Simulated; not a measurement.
Pu4+, configuration [Rn] 5f3 7p1 (not the ground configuration). Calculated with a radial shooting solver on a logarithmic mesh with Libxc functionals: scalar-relativistic Kohn-Sham, PBE, spin-unpolarised, spherical densities, finite nucleus; Fermi nuclear charge, rms radius 5.8948 fm.

Normalised radial functions P(r) = r R(r), r in bohr:

```
   r/bohr * 5s, o 6p (the largest magnitude, 1.53, reaches the edge; | marks zero, & curves that meet)
0.0006259                             o *
0.0008551                             o  *
 0.001168                             o  *
 0.001596                             o   *
 0.002198                             o   *
 0.003002                             o    *
 0.004102                             o    *
 0.005649                             |o   *
 0.007717                             |o   *
  0.01054                             | o*
   0.0144                             * o
  0.01983                          *  |  o
   0.0271                      *      |  o
  0.03702                     *       |  o
  0.05057                        *    |o
  0.06965                           o |   *
  0.09515                         o   |          *
     0.13                          o  |       *
   0.1776                       *     |o
   0.2446             *               |     o
   0.3341                        *    |  o
   0.4564                       o     |                *
   0.6286                    o        |                          *
   0.8587                             |o               *
    1.173                             |    *       o
    1.603                             |*               o
    2.207                             *         o
    3.015                             *  o
    4.119                             *o
    5.628                             &
     7.75                             &
    10.59                             &
```

5s: eigenvalue -390.76 eV, 4 radial nodes at r = 0.0148, 0.0614, 0.159, 0.360 bohr, <r> = 0.639 bohr, 90 % of the charge inside 0.900 bohr. 6p: eigenvalue -66.628 eV, 4 radial nodes at r = 0.0578, 0.164, 0.376, 0.844 bohr, <r> = 1.62 bohr, 90 % of the charge inside 2.30 bohr.

The run behind this took 0.21 s (wall time) on one thread (processor not recorded).
